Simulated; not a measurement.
Two isomers of C2H6AlN: A = `C[N]1[CH2][AlH]1`, B = `CC#[N+][AlH3-]`.

Computed with an electronic-structure code on PBE0-D4/def2-TZVP structures; ΔE is electronic, products minus reactants. CBS: MP2 limit from def2 TZ/QZ plus the TZ coupled-cluster correction, frozen cores. DFT in def2-TZVPP. B3LYP here is the variant with VWN-RPA as its local correlation; programs differ in this.

A:

Z-matrix (Å, degrees):
```
C
N 1 1.423
H 1 1.093 2 110.4
H 1 1.100 2 111.7 3 120.1
H 1 1.100 2 111.7 3 -120.1
C 2 1.502 1 120.5 3 -180.0
Al 2 1.723 1 167.0 3 0.1
H 6 1.096 2 114.6 1 -64.5
H 6 1.096 2 114.6 1 64.5
H 7 1.572 2 145.6 1 -0.1
```

B:

```xyz
10

C     0.801   -1.851   -0.911
C     0.281   -0.644   -0.318
N    -0.132    0.313    0.152
Al   -0.868    2.003    0.987
H     1.108   -2.543   -0.126
H     1.662   -1.610   -1.537
H     0.030   -2.320   -1.524
H    -0.021    3.085    0.166
H    -0.451    1.740    2.509
H    -2.411    1.827    0.602
```

Question: Which is lower in electronic energy at CCSD(T)/CBS, and by how much? (Best estimate.)

Answer: the program gave: B, by 22.3 kcal/mol.

Question: Give E(B) − E(A) in kcal/mol with PBE-D4, CCSD(T)/def2-TZVPP, CCSD(T)/def2-SVP, B3LYP, ωB97M-V, B3LYP-D4, B2PLYP. (Estimate.)

Answer: Computed: PBE-D4 -16.9, CCSD(T)/def2-TZVPP -24.4, CCSD(T)/def2-SVP -28.5, B3LYP -24.3, ωB97M-V -21.3, B3LYP-D4 -23.4, B2PLYP -24.6. None reverses the order clearly.

Question: Does the order hold for the free energy at 298.15 K (harmonic terms from PBE0-D4)? (An estimate is asked.)

Answer: The calculation gave: Yes: G(B) − G(A) = -29.3 kcal/mol. Modes under 60 cm⁻¹, often nearly free rotors, make the harmonic entropy too high.

Largest T1 diagnostic: 0.015.

The D4 term adds +0.9 kcal/mol with B3LYP and +0.4 kcal/mol with PBE0; it sums over pairs of atoms, weighted by their polarisabilities, and B3LYP, whose exchange is more repulsive, gets the larger term. At CCSD(T), def2-SVP lies −6.2 kcal/mol from the extrapolated value and def2-TZVPP −2.1 kcal/mol.

Wall-clock times of runs on species here (10 atoms): PBE-D4/def2-TZVPP single point (2 runs), 2.4 to 2.9 s each; CCSD(T)/def2-SVP single point (2 runs), 2.9 to 3.5 s each; B3LYP-D4/def2-TZVPP single point (2 runs), 3.7 to 4.7 s each; wB97M-V/def2-TZVPP single point (2 runs), 10 to 13 s each; PBE0-D4/def2-TZVP relaxation (2 runs), 15 to 29 s each; PBE0-D4/def2-TZVP vibrational analysis (2 runs), 1.7 to 2.3 min each. They ran on 2 threads of AMD EPYC 7R13 or Arm Neoverse V2. The hosts were shared, so the times are rough. The program was a development build.
